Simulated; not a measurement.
Valence configurations of Rn III. Calculated with a radial shooting solver on a logarithmic mesh with Libxc functionals: scalar-relativistic Kohn-Sham, LDA (Slater exchange, Perdew-Wang correlation), spin-polarised, spherical densities, point nucleus; open shells are filled with parallel spins first (spin-orbit coupling, left out, can overturn this in heavy ions). Energies are relative to [Hg] 6p4; eigenvalues in eV for spin up.

valence                     E (eV)  moment (Bohr magnetons)    e(4f)    e(5d)    e(6p)    e(6s)
[Hg] 6p4                     0.000                        2  -237.08  -66.324  -25.744  -41.364
[Xe] 4f14 5d10 6s1.5 6p4.5   7.883                        2  -237.99  -67.170  -26.111  -41.915
[Xe] 4f14 5d10 6s1 6p5      15.808                        2  -238.90  -68.008  -26.474  -42.459
[Xe] 4f14 5d9.5 6s2 6p4.5   21.120                        2  -240.76  -69.084  -26.395  -42.494
[Xe] 4f14 5d9 6s2 6p5       43.017                        2  -244.45  -71.830  -27.034  -43.605
[Xe] 4f13.5 5d10 6s2 6p4.5  108.72                        2  -248.83  -70.097  -26.476  -42.646
[Xe] 4f13 5d10 6s2 6p5      222.48                        2  -260.72  -73.908  -27.197  -43.911
[Xe] 4f13 5d10 6s1 6p6      239.30                        2  -262.49  -75.541  -27.897  -44.959
[Xe] 4f12 5d10 6s2 6p6      465.40                        2  -284.91  -81.644  -28.612  -46.402

NIST lists [Hg] 6p4 as the ground configuration; this level of theory agrees among the configurations tried. The energies are those of spherical high-spin densities, not of single terms.

Run times: 9 timed runs behind this took 0.29 to 0.39 s of wall time each (median 0.32 s), on one thread (processor not recorded).
